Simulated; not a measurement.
The numbers below are computed, except where a source is named.
Fl, 114 electrons, occupied as [Rn] 5f14 6d10 7s2 7p2 (a chosen configuration; the ground configuration is not known). Code: a radial shooting solver on a logarithmic mesh with Libxc functionals. Model: scalar-relativistic Kohn-Sham, BLYP, spin-polarised, spherical densities, finite nucleus; open shells are filled with parallel spins first (spin-orbit coupling, left out, can overturn this in heavy ions); Fermi nuclear charge, rms radius 6.1 fm (estimated from 0.836 A^(1/3) + 0.57 fm).

X-ray form factor f0, the Fourier transform of the density (f0(0) = 114):

sin(theta)/lambda (1/angstrom),f0 (electrons)
0.05,112.372
0.1,108.320
0.15,103.177
0.2,97.724
0.25,92.333
0.3,87.201
0.4,78.018
0.5,70.279
0.6,63.742
0.8,53.353
1,45.585
1.25,38.498
1.5,33.314
2,25.568

Timing: the calculation behind this took 0.55 s of wall time on one thread of Arm Neoverse N1. The host was shared with other jobs, which can slow a run.
